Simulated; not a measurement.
One change: `[CH3][Ge]([OH])([OH])[SiH3]` becomes `[CH3][Ge]([OH])([OH])[GeH3]`.

PBE0-D4/def2-TZVP geometries, multiplicity 1. Each molecule was computed in one conformer, which needn't be the lowest.

Scalar relativity is left out up to krypton.

```csv
property,`[CH3][Ge]([OH])([OH])[SiH3]`
HOMO energy (PBE/def2-TZVPP) / eV,-6.52
LUMO energy (PBE0/def2-TZVPP) / eV,0.08
HOMO–LUMO gap (B3LYP/def2-TZVPP) / eV,7.46
HOMO–LUMO gap (PBE/def2-TZVPP) / eV,5.77
LUMO energy (ωB97M-V/def2-TZVPP) / eV,1.78
size of the dipole moment (ωB97M-V/def2-TZVPP) / D,0.56
```

Question: What does the change do to each property? (Best estimate.)

Answer: The calculation gave: 
```
                                          property  `[CH3][Ge]([OH])([OH])[GeH3]`  shift
                 HOMO energy (PBE/def2-TZVPP) / eV                          -6.40   0.12
                LUMO energy (PBE0/def2-TZVPP) / eV                           0.00  -0.08
             HOMO–LUMO gap (B3LYP/def2-TZVPP) / eV                           7.13  -0.33
               HOMO–LUMO gap (PBE/def2-TZVPP) / eV                           5.55  -0.22
             LUMO energy (ωB97M-V/def2-TZVPP) / eV                           1.59  -0.19
size of the dipole moment (ωB97M-V/def2-TZVPP) / D                           1.68   1.12
```

With PBE0 the HOMO rises by 0.18 eV and the LUMO falls by 0.08 eV, so the gap narrows by about 0.26 eV. PBE moves the HOMO by 0.12 eV and ωB97M-V by 0.20 eV. Dipoles are sizes alone; their direction can turn.

B3LYP here is the variant with VWN-RPA as its local correlation; programs differ in this.

Positive LUMOs are unbound, so they and the gaps depend on the basis.

Wall times of runs on species here (13 atoms): wB97M-V/def2-TZVPP single point (2 runs), 3.6 to 11 s each; PBE0-D4/def2-TZVPP single point (2 runs), 2.8 to 13 s each; PBE0-D4/def2-TZVP relaxation (2 runs), 54 to 92 s each. They ran on one NVIDIA H100 GPU, with 2 threads of AMD EPYC 7R13. The hosts and some GPUs were shared, and the program was a development build.
